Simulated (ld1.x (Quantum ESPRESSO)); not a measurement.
# Transferability test, RRKJ potential for silicon

Si (Z = 14), norm-conserving RRKJ (Kleinman–Bylander form), made with ld1.x (Quantum ESPRESSO) 7.5 (LDA (PZ), non-relativistic). Core [Ne], reference 3s2 3p1.5 (charge +0.5). Waves: 3s (bound): rc 1.50 bohr; 3p (bound): rc 1.95 bohr; 3d channel at 0.2 Ry: rc 1.45 bohr. Local part: all-electron potential smoothed inside 1.80 bohr (lloc = -1). Core correction: a·sin(br)/r model core, default radius (core density twice the valence density).

Energies are relative to the spin-unpolarised reference configuration 3s2 3p1.5; without spin polarisation the order of configurations can differ from experiment. Spin-polarised rows fill each open shell by Hund’s rule, majority spin first. The frozen-core shift is the all-electron ΔE with the core orbitals held at their reference shape minus the fully relaxed ΔE.

| valence configuration | charge | ΔE all-electron (eV) | error AE − PS (meV) | frozen-core shift (meV) |
| --- | --- | --- | --- | --- |
| 3s2 3p2 | 0 | -2.970 | +0.7 | +0.1 |
| 3s2 3p1 | +1 | 4.870 | +1.4 | +0.5 |
| 3s2 3p0 | +2 | 20.996 | +22 | +10 |
| 3s2 3p2.3 | -0.3 | -3.929 | +1.3 | +0.3 |
| 3s1 3p2 | +1 | 12.219 | 0.0 | +2.4 |
| 3s1 3p3 | 0 | 3.780 | -2.7 | +0.3 |
| 3s1 3p0 | +3 | 55.070 | +79 | +68 |
| 3s2 3p1.5 (spin-polarised) | +0.5 | -0.399 | +7.0 | +0.5 |
| 3s2 3p2 (spin-polarised) | 0 | -3.581 | +11 | +0.8 |

Levels in the configuration 3s1 3p2:

| level | all-electron (eV) | pseudo (eV) |
| --- | --- | --- |
| 3s | -19.783 | -19.780 |
| 3p | -12.378 | -12.371 |

Cost: the calculation behind this took 1.1 s (wall time) on one thread (processor not recorded).
